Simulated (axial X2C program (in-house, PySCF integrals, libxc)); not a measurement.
Spectroscopic constants of TsH⁻

All values were computed with an in-house relativistic program for diatomic molecules. Spin-free means the one-electron spin-free X2C Hamiltonian; two-component (2c) means X2C with spin–orbit coupling and atomic mean-field two-electron Coulomb terms, the Gaunt term switched off, so the difference of the two also holds small scalar two-electron terms. Basis: Ts dyall-av2z [13s15p11d6f], H dyall-av2z [6s2p] (cores contracted in-house); Gaussian nuclei, density fitting, unrestricted open shells. Masses: Ts 294 u (mass number), H 1.008 u.

State, spin-free: M_S = 1/2, Λ = 0 (beyond evenly filled blocks: σα); electrons by block: σα: 20, σβ: 19, π+α: 12, π+β: 12, π-α: 12, π-β: 12, δ+α: 6, δ+β: 6, δ-α: 6, δ-β: 6, φ+α: 2, φ+β: 2, φ-α: 2, φ-β: 2. Fragments: Ts- + H.

State, 2c: Ω = 1/2 (⟨Sz⟩ = 0.39, ⟨Lz⟩ = 0.11 at PBE0); electrons by block: 1/2: 32, -1/2: 31, 3/2: 18, -3/2: 18, 5/2: 8, -5/2: 8, 7/2: 2, -7/2: 2. Fragments: Ts- + H.

```csv
Hamiltonian,level,Re (Å),ωe (cm⁻¹),ωexe (cm⁻¹),αe (cm⁻¹),k (mdyn/Å),μ (D)
spin-free,PBE0,2.208,715.3,21,0.186,0.303,-1.67
spin-free,MP2,2.070,653.5,n/a,n/a,0.253,n/a
spin-free,r2SCAN,2.266,678.2,25.1,0.177,0.272,-1.64
spin-free,B3LYP,2.273,646.0,17,0.161,0.247,-1.93
2c,PBE0,2.277,815.0,24.4,0.146,0.393,-1.79
2c,HF,2.371,654.9,21.9,0.142,0.254,-2.17
2c,r2SCAN,2.305,779.7,29.9,0.158,0.36,-1.62
2c,B3LYP,2.333,748.0,25,0.15,0.331,-2.27
```

Correlated methods: 19 electrons correlated (number of frozen shells: Ts 6 s, 5 p, 3 d, 2 f; H none), 121 virtual spin orbitals or spinors in MP2.

Dipoles are positive if H is the positive end and refer to the centre of mass.

The state is one determinant whose occupation by symmetry is held fixed; it was picked as the lowest of a PBE0 search that is not exhaustive. De is not given where an atomic determinant may have missed its ground term or J level, or where the truncated virtual space spoils (T). Density functionals use the spin component along the axis (collinear). The highest occupied level of some functionals is positive through self-interaction error; at Hartree–Fock it is bound.

No reliable constants came from HF (spin-free), MP2 (2c): no minimum in range, unconverged points, a curve that is not smooth, a change of character along it, or the two Hamiltonians disagreeing along it.

Rough cost a point (2c) on 1 thread(s) of a shared host, integrals apart: PBE0 1.1 s, HF 1.2 s, r2SCAN 0.9 s, B3LYP 1.1 s.

The whole task took 2.9 min on 1 thread of Arm Neoverse N1, on a shared host.
